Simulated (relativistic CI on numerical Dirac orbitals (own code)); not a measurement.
**Electric-dipole transitions in Fm³⁸⁺**

Computed by Dirac-Coulomb-Breit CI, orbitals from a KLI potential per configuration, model QED, unscaled Slater integrals (own radial code, finite nucleus).

CI space (outside the closed core [Kr]): 4d¹⁰4f¹⁴5s², 4d¹⁰4f¹⁴5s5p, 4d¹⁰4f¹⁴5s5d, 4d¹⁰4f¹⁴5s5f, 4d¹⁰4f¹⁴5p5d, 4d¹⁰4f¹³5s²5p, 4d¹⁰4f¹⁴5s5g, 4d¹⁰4f¹³5s²5d, 4d¹⁰4f¹⁴5s6s, 4d¹⁰4f¹⁴5p5g, 4d¹⁰4f¹⁴5d5f, 4d¹⁰4f¹⁴5s6p, 4d¹⁰4f¹³5s²5f, 4d¹⁰4f¹⁴5s6d, 4d⁹4f¹⁴5s²5p, 4d¹⁰4f¹³5s²6s, 4d¹⁰4f¹⁴5s6f, 4d¹⁰4f¹⁴5p², 4d¹⁰4f¹³5p³, 4d¹⁰4f¹³5p²5d, 4d¹⁰4f¹⁴5d², 4d¹⁰4f¹³5p5d², 4d¹⁰4f¹³5d³, 4d¹⁰4f¹⁴5f², 4d¹⁰4f¹³5p5f², 4d¹⁰4f¹³5d5f², 4d¹⁰4f¹⁴5p5f, 4d¹⁰4f¹³5p²5f, 4d¹⁰4f¹³5p5d5f, 4d¹⁰4f¹⁴5g², 4d¹⁰4f¹³5p5g², 4d¹⁰4f¹³5d5g², 4d¹⁰4f¹⁴5d5g, 4d¹⁰4f¹³5p5d5g, 4d¹⁰4f¹³5d²5g. Double excitations out of closed p, d and f shells are left out; levels of such configurations are missing from the list, as are those of other unlisted configurations, and high levels can miss mixing partners. These lack a partner that the ground configuration has and come out too high: 4d⁹4f¹⁴5s²5p, 4d¹⁰4f¹³5s²6s, 4d¹⁰4f¹³5s²5f.

| λ vac (nm) | Lower | Upper | A (s⁻¹) | E lower (eV) | E upper (eV) |
| --- | --- | --- | --- | --- | --- |
| 2.6026 | 4d¹⁰4f¹³5s²5p ³G3 [12] | 4d⁹4f¹⁴5s²5p ³F°2 [181] | 5.29e+12 | 341.392 | 817.783 |
| 2.9077 | 4d¹⁰4f¹³5s²5p ³D3 [9] | 4d⁹4f¹⁴5s²5p ³P°2 [100] | 4.21e+12 | 322.315 | 748.716 |
| 2.9089 | 4d¹⁰4f¹³5s²5p ³G4 [10] | 4d⁹4f¹⁴5s²5p ³F°3 [101] | 3.79e+12 | 322.889 | 749.112 |
| 4.6293 | 4d¹⁰4f¹³5s²5p ³D3 [9] | 4d¹⁰4f¹³5s²5d ³G°4 [46] | 7.93e+11 | 322.315 | 590.142 |
| 4.6392 | 4d¹⁰4f¹³5s²5p ³G4 [10] | 4d¹⁰4f¹³5s²5d ³G°4 [46] | 1.10e+12 | 322.889 | 590.142 |
| 4.6497 | 4d¹⁰4f¹³5s²5p ³D3 [9] | 4d¹⁰4f¹³5s²5d ³F°3 [45] | 1.40e+12 | 322.315 | 588.967 |
| 4.6809 | 4d¹⁰4f¹³5s²5p ³G3 [12] | 4d¹⁰4f¹³5s²5d ³H°4 [49] | 1.87e+12 | 341.392 | 606.265 |
| 4.6861 | 4d¹⁰4f¹³5s²5p ³G4 [10] | 4d¹⁰4f¹³5s²5d ³H°5 [43] | 1.88e+12 | 322.889 | 587.469 |
| 4.6917 | 4d¹⁰4f¹⁴5s5p ³P°0 [2] | 4d¹⁰4f¹⁴5s5d ³D1 [11] | 1.23e+12 | 76.072 | 340.334 |
| 4.6963 | 4d¹⁰4f¹⁴5p² ¹D2 [8] | 4d¹⁰4f¹⁴5p5d ³F°3 [38] | 1.28e+12 | 295.782 | 559.787 |
| 4.7072 | 4d¹⁰4f¹³5p³ ³G5 [64] | 4d¹⁰4f¹³5p²5d ³H°6 [232] | 2.36e+12 | 627.578 | 890.973 |
| 4.7209 | 4d¹⁰4f¹³5s²5p ³D3 [9] | 4d¹⁰4f¹³5s²5d ³P°2 [41] | 1.68e+12 | 322.315 | 584.942 |
| 4.7330 | 4d¹⁰4f¹⁴5s5p ³P°1 [3] | 4d¹⁰4f¹⁴5s5d ³D2 [14] | 1.14e+12 | 82.188 | 344.144 |
| 4.7372 | 4d¹⁰4f¹⁴5p² ³P0 [4] | 4d¹⁰4f¹⁴5p5d ³D°1 [20] | 2.36e+12 | 171.762 | 433.488 |
| 4.7724 | 4d¹⁰4f¹⁴5s5p ³P°1 [3] | 4d¹⁰4f¹⁴5s5d ³D2 [13] | 9.36e+11 | 82.188 | 341.983 |
| 4.7780 | 4d¹⁰4f¹⁴5p5d ³F°3 [24] | 4d¹⁰4f¹⁴5d² ¹G4 [88] | 1.53e+12 | 451.582 | 711.074 |
| 5.6349 | 4d¹⁰4f¹⁴5s5p ³P°2 [5] | 4d¹⁰4f¹⁴5p² ³P2 [18] | 9.35e+11 | 204.628 | 424.656 |
| 5.6925 | 4d¹⁰4f¹⁴5s5d ³D2 [13] | 4d¹⁰4f¹⁴5p5d ³F°3 [38] | 7.46e+11 | 341.983 | 559.787 |
| 5.7187 | 4d¹⁰4f¹⁴5s² ¹S0 [1] | 4d¹⁰4f¹⁴5s5p ¹P°1 [6] | 1.40e+12 | 0.000 | 216.806 |
| 5.7495 | 4d¹⁰4f¹⁴5s5d ³D2 [14] | 4d¹⁰4f¹⁴5p5d ³F°3 [38] | 8.45e+11 | 344.144 | 559.787 |
| 5.8047 | 4d¹⁰4f¹⁴5s5p ³P°1 [3] | 4d¹⁰4f¹⁴5p² ¹D2 [8] | 6.31e+11 | 82.188 | 295.782 |
| 5.9331 | 4d¹⁰4f¹⁴5s5d ³D3 [15] | 4d¹⁰4f¹⁴5p5d ³F°4 [39] | 1.17e+12 | 363.620 | 572.592 |
| 5.9651 | 4d¹⁰4f¹⁴5s5p ¹P°1 [6] | 4d¹⁰4f¹⁴5p² ³P2 [18] | 1.15e+12 | 216.806 | 424.656 |
| 6.6431 | 4d¹⁰4f¹⁴5p5d ³F°2 [17] | 4d¹⁰4f¹⁴5p5f ³G3 [51] | 8.87e+11 | 421.512 | 608.149 |
| 6.6667 | 4d¹⁰4f¹⁴5s5d ³D1 [11] | 4d¹⁰4f¹⁴5s5f ³F°2 [32] | 8.27e+11 | 340.334 | 526.311 |
| 6.6955 | 4d¹⁰4f¹³5s²5d ³H°4 [49] | 4d¹⁰4f¹³5s²5f ³I5 [165] | 9.46e+11 | 606.265 | 791.440 |
| 6.7034 | 4d¹⁰4f¹³5s²5d ³H°5 [43] | 4d¹⁰4f¹³5s²5f ³I6 [129] | 9.62e+11 | 587.469 | 772.427 |
| 6.8251 | 4d¹⁰4f¹⁴5p5d ³F°3 [38] | 4d¹⁰4f¹⁴5p5f ³G4 [96] | 1.24e+12 | 559.787 | 741.447 |
| 7.2537 | 4d¹⁰4f¹⁴5p5d ³F°4 [39] | 4d¹⁰4f¹⁴5p5f ³G5 [98] | 9.68e+11 | 572.592 | 743.518 |
| 7.3792 | 4d¹⁰4f¹⁴5p5d ³D°3 [42] | 4d¹⁰4f¹⁴5p5f ¹G4 [108] | 1.52e+12 | 586.507 | 754.526 |
| 7.3822 | 4d¹⁰4f¹⁴5s5d ³D3 [15] | 4d¹⁰4f¹⁴5s5f ³F°4 [33] | 6.17e+11 | 363.620 | 531.570 |
| 7.3900 | 4d¹⁰4f¹³5s²5d ³H°6 [54] | 4d¹⁰4f¹³5s²5f ³I7 [146] | 7.90e+11 | 610.167 | 777.940 |
| 7.4869 | 4d¹⁰4f¹⁴5p5d ³P°2 [22] | 4d¹⁰4f¹⁴5p5f ³D3 [62] | 6.71e+11 | 451.298 | 616.898 |
| 7.5141 | 4d¹⁰4f¹⁴5s5d ¹D2 [16] | 4d¹⁰4f¹⁴5s5f ¹F°3 [34] | 6.14e+11 | 369.041 | 534.043 |
| 7.5171 | 4d¹⁰4f¹⁴5p5d ³F°3 [24] | 4d¹⁰4f¹⁴5p5f ³G4 [61] | 5.56e+11 | 451.582 | 616.518 |
| 7.6604 | 4d¹⁰4f¹⁴5p² ³P2 [18] | 4d¹⁰4f¹⁴5p5d ³D°3 [42] | 1.10e+12 | 424.656 | 586.507 |
| 7.7727 | 4d¹⁰4f¹³5s²5p ³G5 [21] | 4d¹⁰4f¹³5s²5d ³H°6 [54] | 5.95e+11 | 450.654 | 610.167 |
| 7.7732 | 4d¹⁰4f¹³5s²5p ³G4 [28] | 4d¹⁰4f¹³5s²5d ³H°5 [68] | 5.93e+11 | 470.575 | 630.076 |
| 7.7747 | 4d¹⁰4f¹³5s²5p ³F4 [26] | 4d¹⁰4f¹³5s²5d ³G°5 [59] | 4.20e+11 | 454.313 | 613.785 |
| 7.7982 | 4d¹⁰4f¹⁴5s5p ³P°2 [5] | 4d¹⁰4f¹⁴5s5d ³D3 [15] | 5.74e+11 | 204.628 | 363.620 |
| 7.9048 | 4d¹⁰4f¹⁴5p² ³P1 [7] | 4d¹⁰4f¹⁴5p5d ³P°2 [22] | 4.80e+11 | 294.450 | 451.298 |
| 7.9276 | 4d¹⁰4f¹⁴5p5f ³G5 [98] | 4d¹⁰4f¹⁴5p5g ³H°6 [265] | 1.15e+12 | 743.518 | 899.915 |
| 7.9579 | 4d¹⁰4f¹⁴5p² ¹D2 [8] | 4d¹⁰4f¹⁴5p5d ³F°3 [24] | 4.04e+11 | 295.782 | 451.582 |
| 8.1443 | 4d¹⁰4f¹⁴5s5p ¹P°1 [6] | 4d¹⁰4f¹⁴5s5d ¹D2 [16] | 4.28e+11 | 216.806 | 369.041 |
| 8.2705 | 4d¹⁰4f¹⁴5s5f ³F°4 [33] | 4d¹⁰4f¹⁴5s5g ³G5 [80] | 4.51e+11 | 531.570 | 681.481 |

Terms are leading LS components. Brackets give the number of a level in order of energy, since labels repeat. The list gives strong lines, with weight on those to low levels, without lines whose two gauges differ by over a factor of 2.5, among the lowest 400 of 10583 levels, so that lines to higher ones, which can be the strongest, are missing. Levels whose partners in the same complex of configurations lie outside the list can be far off, and so can their lines. Rates are taken at the computed energies, electric ones in the length gauge.

At this charge energies of transitions that change n are usually good to better than 1 %, and those within a shell (Δn = 0) to a few per cent.

LS names give the leading component of a level, which can be under half, so a name can repeat, a term be missing and a line seem to break the LS rules.

The calculation behind this took 18 s on one thread of Arm Neoverse V2. The host was shared with other jobs.
